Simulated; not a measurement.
CH₄FGaOSi, relaxed with RKS PBE-D4/def2-SVP in the Gaussian-basis code of the program from a rough embedded geometry. The force threshold is 0.03 eV/Å; the program also tests the step.

The species carries charge 0 and has multiplicity 1. The bonds changed during the relaxation, so this is another structure than the one it started from.

Start:

```xyz
9

F     2.078   -1.441   -0.195
Ga    2.036    0.427    0.039
O     0.050    1.346    1.221
C    -0.524    0.971    0.111
Si   -0.223   -0.910   -0.130
H    -1.622    1.132    0.061
H    -0.050    1.465   -0.769
H    -0.845   -1.346   -1.364
H    -0.901   -1.644    1.026
```

| step | energy (eV) | largest force (eV/Å) | largest move (Å) |
| --- | --- | --- | --- |
| 1 | -66088.2029 | 1.486 | 0.000 |
| 2 | -66089.0787 | 1.436 | 0.195 |
| 3 | -66089.7375 | 1.935 | 0.195 |
| 4 | -66090.4476 | 1.689 | 0.194 |
| 5 | -66091.1378 | 2.381 | 0.193 |
| 6 | -66091.6328 | 1.506 | 0.198 |
| 7 | -66091.9063 | 0.641 | 0.195 |
| 8 | -66091.9941 | 0.366 | 0.200 |
| 9 | -66092.0158 | 0.505 | 0.193 |
| 10 | -66092.0269 | 0.057 | 0.093 |
| 11 (rejected) | -66092.0268 | 0.109 | 0.048 |
| 12 | -66092.0280 | 0.023 | 0.023 |

End:

```xyz
9

F     1.344   -1.221   -0.368
Ga    2.382    0.859    0.985
O     0.587    1.314    0.783
C    -0.463    0.880   -0.051
Si   -0.308   -1.002   -0.227
H    -1.458    1.156    0.376
H    -0.429    1.359   -1.062
H    -0.936   -1.609   -1.451
H    -0.719   -1.736    1.016
```

Run time 20 s (4 threads of an Arm Neoverse V1 on a shared host); peak host memory 0.19 GiB.
